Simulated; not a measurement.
Db2+, configuration [Rn] 5f14 6d1 7s2 (not the ground configuration).

All-electron calculation, scalar-relativistic Kohn-Sham, r2SCAN, spin-polarised, spherical densities, finite nucleus; open shells are filled with parallel spins first (spin-orbit coupling, left out, can overturn this in heavy ions); meta-GGA in the generalised Kohn-Sham scheme; Fermi nuclear charge, rms radius 5.96 fm (estimated from 0.836 A^(1/3) + 0.57 fm). Program: a radial shooting solver on a logarithmic mesh with Libxc functionals.

Energy parts (hartree):
part                        energy
total                  -39452.3176
kinetic                 49661.3077
electron-nucleus      -102789.2344
Hartree                 14278.2188
exchange-correlation     -602.6097

Orbitals (lengths in bohr, moments of r in powers of bohr):
\begin{tabular}{lrrrrrr}
orbital & occ. & eigenvalue (hartree) & <r^2> & <1/r> & <r^4> & <r> \\ \hline
1s up & 1 & -5946.585 & 0.0001756 & 159.7 & 9.321e-08 & 0.01105 \\
1s down & 1 & -5946.585 & 0.0001756 & 159.7 & 9.321e-08 & 0.01105 \\
2s up & 1 & -1175.733 & 0.002574 & 37.75 & 0.00001185 & 0.04633 \\
2s down & 1 & -1175.732 & 0.002574 & 37.75 & 0.00001185 & 0.04633 \\
2p up & 3 & -921.5067 & 0.002515 & 28.73 & 0.00001277 & 0.04520 \\
2p down & 3 & -921.5056 & 0.002515 & 28.73 & 0.00001277 & 0.04520 \\
3s up & 1 & -310.2297 & 0.01659 & 13.68 & 0.0004174 & 0.1202 \\
3s down & 1 & -310.2298 & 0.01659 & 13.68 & 0.0004174 & 0.1202 \\
3p up & 3 & -241.4852 & 0.01900 & 11.21 & 0.0005657 & 0.1278 \\
3p down & 3 & -241.4853 & 0.01900 & 11.21 & 0.0005657 & 0.1278 \\
3d up & 5 & -193.7053 & 0.01608 & 10.19 & 0.0004489 & 0.1173 \\
3d down & 5 & -193.7048 & 0.01608 & 10.19 & 0.0004489 & 0.1173 \\
4s up & 1 & -85.93757 & 0.07460 & 5.989 & 0.007924 & 0.2571 \\
4s down & 1 & -85.93691 & 0.07460 & 5.989 & 0.007924 & 0.2571 \\
4p up & 3 & -63.57174 & 0.09102 & 5.047 & 0.01199 & 0.2832 \\
4p down & 3 & -63.57128 & 0.09102 & 5.047 & 0.01199 & 0.2832 \\
4d up & 5 & -45.27346 & 0.09830 & 4.535 & 0.01467 & 0.2925 \\
4d down & 5 & -45.27279 & 0.09830 & 4.535 & 0.01467 & 0.2925 \\
4f up & 7 & -27.40819 & 0.09110 & 4.185 & 0.01417 & 0.2806 \\
4f down & 7 & -27.40754 & 0.09109 & 4.185 & 0.01417 & 0.2806 \\
5s up & 1 & -21.18275 & 0.2990 & 2.786 & 0.1244 & 0.5173 \\
5s down & 1 & -21.18056 & 0.2991 & 2.786 & 0.1244 & 0.5173 \\
5p up & 3 & -13.95176 & 0.3911 & 2.337 & 0.2165 & 0.5905 \\
5p down & 3 & -13.95019 & 0.3912 & 2.337 & 0.2165 & 0.5905 \\
5d up & 5 & -7.51240 & 0.5172 & 1.979 & 0.3987 & 0.6752 \\
5d down & 5 & -7.51132 & 0.5171 & 1.979 & 0.3983 & 0.6752 \\
5f up & 7 & -1.60493 & 0.9547 & 1.469 & 1.731 & 0.8950 \\
5f down & 7 & -1.59989 & 0.9463 & 1.473 & 1.688 & 0.8918 \\
6s up & 1 & -3.86406 & 1.382 & 1.206 & 2.732 & 1.113 \\
6s down & 1 & -3.85464 & 1.374 & 1.210 & 2.694 & 1.110 \\
6p up & 3 & -2.10999 & 2.202 & 0.9265 & 7.216 & 1.400 \\
6p down & 3 & -2.08617 & 2.181 & 0.9321 & 7.089 & 1.393 \\
6d up & 1 & -0.74262 & 5.097 & 0.6020 & 42.74 & 2.106 \\
6d down & 0 & -0.70770 & 5.170 & 0.6009 & 44.54 & 2.118 \\
7s up & 1 & -0.80457 & 8.188 & 0.4657 & 95.85 & 2.713 \\
7s down & 1 & -0.78038 & 8.462 & 0.4562 & 102.8 & 2.757 \\
\end{tabular}

The highest occupied level is 6d up at -20.208 eV. The electron density at the nucleus is 2.136e+07 e/bohr^3 (large components only).

The run behind this took 0.32 s of wall time on one thread (processor not recorded).
